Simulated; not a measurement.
Reactions of C$_{2}$H$_{2}$FNTe, SMILES `FC1N=C1[TeH]`.

Gas-phase electronic energies from the program, PBE0-D4/def2-TZVP geometries. CCSD(T)/CBS is the MP2 limit (def2-TZVPP, def2-QZVPP) plus CCSD(T) − MP2 in def2-TZVPP, frozen cores. Functionals use def2-TZVPP. def2 core potentials past Kr. For Te outer-core shells are correlated without core-valence functions, which leaves a few kJ/mol of doubt a bond. Each species was taken in one conformer, which may not be the lowest.

```json
{"reaction": "`FC1N=C1[TeH]` + `OCF` → `OC(F)[TeH]` + `FC1C=N1`", "MP2/CBS(def2) (kJ/mol)": "40", "PBE-D4 (kJ/mol)": "36", "ωB97M-V (kJ/mol)": "32", "B2PLYP (kJ/mol)": "39", "CCSD(T)/CBS(def2) (kJ/mol)": "35"}
{"reaction": "`FC1N=C1[TeH]` + `BC=O` → `O=CB[TeH]` + `FC1C=N1`", "MP2/CBS(def2) (kJ/mol)": "-91", "PBE-D4 (kJ/mol)": "-82", "ωB97M-V (kJ/mol)": "-90", "B2PLYP (kJ/mol)": "-87", "CCSD(T)/CBS(def2) (kJ/mol)": "-95"}
{"reaction": "`FC1N=C1[TeH]` + `B1N[SiH2]1` → `[TeH]B1N[SiH2]1` + `FC1C=N1`", "MP2/CBS(def2) (kJ/mol)": "-69", "PBE-D4 (kJ/mol)": "-58", "ωB97M-V (kJ/mol)": "-63", "B2PLYP (kJ/mol)": "-61", "CCSD(T)/CBS(def2) (kJ/mol)": "-67"}
{"reaction": "`FC1N=C1[TeH]` + `C[SiH2]F` → `F[SiH2]C[TeH]` + `FC1C=N1`", "MP2/CBS(def2) (kJ/mol)": "26", "PBE-D4 (kJ/mol)": "38", "ωB97M-V (kJ/mol)": "26", "B2PLYP (kJ/mol)": "34", "CCSD(T)/CBS(def2) (kJ/mol)": "23"}
```

Largest T1 diagnostic: 0.021, for `BC=O`.

Wall times of runs on species here (6 to 9 atoms): PBE-D4/def2-TZVPP single point (10 runs), 0.85 to 4.7 s each; B97M-V/def2-TZVPP single point (9 runs), 2.7 to 18 s each; PBE0-D4/def2-TZVP relaxation (10 runs), 6.5 s to 5.3 min each; PBE0-D4/def2-TZVP vibrational analysis (9 runs), 24 s to 3 min each. They ran on 2 to 4 threads of various AMD EPYC and Arm Neoverse processors (where recorded). Some hosts were shared, and the program was a development build.
